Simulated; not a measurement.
All-electron atom: Kr3+ in [Ar] 3d10 4s2 4p3 (the NIST ground configuration). All-electron calculation, Dirac Kohn-Sham, PBE, spin-unpolarised, spherical densities, finite nucleus; open shells are shared between the two j in proportion to 2j + 1; Fermi nuclear charge, rms radius 4.1884 fm. Program: a radial shooting solver on a logarithmic mesh with Libxc functionals.

Unscreened Slater integrals over Kohn-Sham orbitals (cm^-1). Large and small components are both included.

F0(4p3/2,4p3/2): 118190
F2(4p3/2,4p3/2): 62719
F0(4p3/2,4p1/2): 119130
G2(4p3/2,4p1/2): 63148
F0(4p3/2,4s1/2): 125530
G1(4p3/2,4s1/2): 84549
F0(4p3/2,3d5/2): 152640
F2(4p3/2,3d5/2): 33733
G1(4p3/2,3d5/2): 11374
G3(4p3/2,3d5/2): 10630
F0(4p1/2,4p1/2): 120100
F0(4p1/2,4s1/2): 126710
G1(4p1/2,4s1/2): 86030
F0(4p1/2,3d5/2): 154880
G3(4p1/2,3d5/2): 11031
F0(4s1/2,4s1/2): 134760
F0(4s1/2,3d5/2): 171020
G2(4s1/2,3d5/2): 15086
F0(3d5/2,3d5/2): 362220
F2(3d5/2,3d5/2): 174320
F4(3d5/2,3d5/2): 109850

Time and hardware: the calculation behind this took 0.14 s of wall time on one thread (processor not recorded).
